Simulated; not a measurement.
System: C2H2B, charge 0, doublet. C2H2B (SMILES C(#[C])B, doublet).
B3LYP-D3(BJ)/def2-TZVP minimum from the program:
```xyz
5

B     -1.0758    -0.0416    -0.6574
C      0.1958    -0.0814     0.0691
C      1.2310     0.1272     0.7975
H     -1.8054     0.8941    -0.5556
H     -1.3761    -0.9609    -1.3568
```
Charge 0, spin multiplicity 2.

Total energies in aug-cc-pVDZ, 13 correlated electrons, 3 frozen orbitals. Radicals and triplets start from unrestricted determinants; spin-orbit coupling is neglected. Cores are frozen in correlated methods. No relativity. The UHF reference of C2H2B (BC#[C], doublet) is spin-contaminated (<S^2> up to 0.03 over the pure value in the sets run).

| method | program | energy (Eh) | minus CCSDT(Q) (mEh) |
|---|---|---|---|
| HF | unnamed code | -101.43030 | 347.21 |
| MP2 | unnamed code | -101.71719 | 60.32 |
| CCSD | unnamed code | -101.75846 | 19.06 |
| CCSD(T) | unnamed code | -101.77313 | 4.38 |
| CCSDT(Q) | unnamed code | -101.77751 | 0.00 |

Rough core times of the program's runs on a shared machine: CCSD(T) 2 min, CCSDT(Q) 20 min.
